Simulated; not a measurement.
Consider the hydrogenolysis of the Al–C bond: `C[CH2][Al]([CH3])[Cl]` + H₂ → `[CH3][AlH][Cl]` + `CC`.

Computed with an electronic-structure code on PBE0-D4/def2-TZVP structures; ΔE is electronic, products minus reactants. CCSD(T)/CBS is the MP2 limit (def2-TZVPP, def2-QZVPP) plus CCSD(T) − MP2 in def2-TZVPP, frozen cores. This one scheme is used for every species. Each species was taken in one conformer, which may not be the lowest.

`C[CH2][Al]([CH3])[Cl]`:

Cartesian coordinates in Å:
```
C 0.700 -1.502 0.742
C 0.824 -0.018 1.086
Al -0.169 1.201 -0.070
C -1.257 0.666 -1.589
Cl -0.038 3.261 0.388
H 1.279 -2.131 1.424
H 1.055 -1.715 -0.270
H -0.337 -1.846 0.790
H 1.876 0.294 1.072
H 0.500 0.166 2.119
H -1.691 1.520 -2.112
H -2.076 0.013 -1.269
H -0.666 0.090 -2.309
```

H₂:

Cartesian coordinates in Å:
```
H 0.371 -0.036 -0.024
H -0.371 0.036 0.024
```

`[CH3][AlH][Cl]`:

```xyz
7

C     0.841   -0.416   -0.027
Al   -0.828    0.568    0.020
Cl   -2.644   -0.486    0.168
H     1.393   -0.190   -0.945
H     0.693   -1.496    0.025
H     1.488   -0.119    0.805
H    -0.943    2.141   -0.046
```

`CC`:

```xyz
8

C     0.697    0.297   -0.052
C    -0.697   -0.297    0.052
H     0.936    0.907    0.823
H     1.459   -0.483   -0.126
H     0.794    0.936   -0.933
H    -0.936   -0.907   -0.823
H    -1.459    0.483    0.126
H    -0.794   -0.936    0.933
```

| species | CCSD(T)/CBS(def2) energy (Eh) |
| --- | --- |
| `C[CH2][Al]([CH3])[Cl]` | -820.85741 |
| H₂ | -1.17544 |
| `[CH3][AlH][Cl]` | -742.32416 |
| `CC` | -79.71954 |

Task: Work out ΔE.

Result: ΔE = (-742.32416) + (-79.71954) − (-820.85741) − (-1.17544) = -0.01085 Eh = -28.5 kJ/mol.

Largest T1 diagnostic among the species: 0.009.

From r2SCAN to r2SCAN0 (25 % exact exchange), in def2-TZVPP and without D4, ΔE moves by −4.0 kJ/mol. The D4 term adds +11.0 kJ/mol with B3LYP and +6.4 kJ/mol with PBE0; it sums over pairs of atoms, weighted by their polarisabilities, and B3LYP, whose exchange is more repulsive, gets the larger term.

B3LYP here is the variant with VWN-RPA as its local correlation; programs differ in this.

Wall-clock times of runs on species here (2 to 13 atoms): PBE0-D4/def2-TZVPP single point (4 runs), 0.05 to 2.3 s each on 2 to 4 threads; PBE0-D4/def2-TZVP relaxation (4 runs), 0.15 to 13 s each on 2 to 4 threads; CCSD(T)/def2-TZVPP single point (4 runs), 0.1 to 82 s each on 2 to 4 threads; MP2/def2-QZVPP single point (2 runs), 11 to 14 s each on 2 to 4 threads; PBE0-D4/def2-TZVP vibrational analysis (4 runs), 0.15 s to 1.7 min each on 2 to 4 threads; CCSD(T)/def2-QZVPP single point (2 runs), 0.15 s to 4.8 min each on 2 threads. The processor was AMD EPYC 9R45 (where recorded). Some hosts were shared, so the times are rough. The program was a development build.
